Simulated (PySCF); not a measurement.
Al(Cl)(OH)(SeH) (AlClH2OSe), SMILES [Al]([SeH])([Cl])[OH]. Heavy atoms are numbered as in [Al:1]([Cl:2])([OH:3])[SeH:5]. Hydrogens are named by the atom that carries them.

Geometry: r2SCAN-D4/def2-SVP. The structure was generated by enumeration; whether it is a known compound was not checked. Other conformers were not sampled.

Computed with PBE/def2-TZVP run with PySCF.

ESP charges are fitted to the potential on shells at 1.4 to 2.0 van der Waals radii. Atomic charges (e), one atom of each kind:

| atom | Mulliken | ESP fit | meta-Löwdin | Löwdin | IAO |
|---|---|---|---|---|---|
| Al1 | 0.50 | 0.58 | 0.85 | -0.66 | 0.95 |
| Cl2 | -0.23 | -0.21 | -0.31 | 0.30 | -0.34 |
| O3 (OH) | -0.48 | -0.68 | -0.75 | -0.10 | -0.80 |
| H on O3 | 0.31 | 0.41 | 0.35 | 0.18 | 0.37 |
| Se5 (SeH) | -0.25 | -0.25 | -0.24 | 0.20 | -0.26 |
| H on Se5 | 0.14 | 0.16 | 0.10 | 0.09 | 0.09 |
